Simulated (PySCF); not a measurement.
SMILES C[O][Sn]([CH2]C)([NH2])[O]C, singlet (GFN2-xTB optimised geometry):

```
21

C      2.179     0.335    -1.193
C      1.596    -0.383     0.000
Sn    -0.631    -0.383     0.000
N     -1.451    -1.403     1.615
O     -1.565    -1.188    -1.631
C     -1.571    -2.552    -1.944
O     -1.207     1.563     0.000
C     -2.366     2.086    -0.588
H      1.862     1.376    -1.210
H      3.268     0.307    -1.136
H      1.873    -0.135    -2.126
H      1.877     0.092     0.935
H      1.879    -1.433     0.030
H     -1.479    -0.805     2.435
H     -2.416    -1.658     1.420
H     -1.886    -3.173    -1.102
H     -2.289    -2.678    -2.758
H     -0.593    -2.899    -2.285
H     -3.268     1.790    -0.044
H     -2.470     1.786    -1.631
H     -2.268     3.173    -0.541
```

Calculation: CAM-B3LYP/def2-SVP, def2 effective core potentials past Kr run with PySCF.

What are the frontier orbital energies and the dipole moment?

HOMO-2 -8.70 eV, HOMO-1 -8.57 eV, HOMO -8.26 eV, LUMO 0.43 eV, LUMO+1 1.83 eV; dipole moment 1.32 D.

On the same geometry PBE/def2-SVP, def2 effective core potentials past Kr (PySCF) gives HOMO-2 -5.77 eV, HOMO-1 -5.48 eV, HOMO -5.31 eV, LUMO -1.57 eV, LUMO+1 0.03 eV; dipole moment 1.26 D.
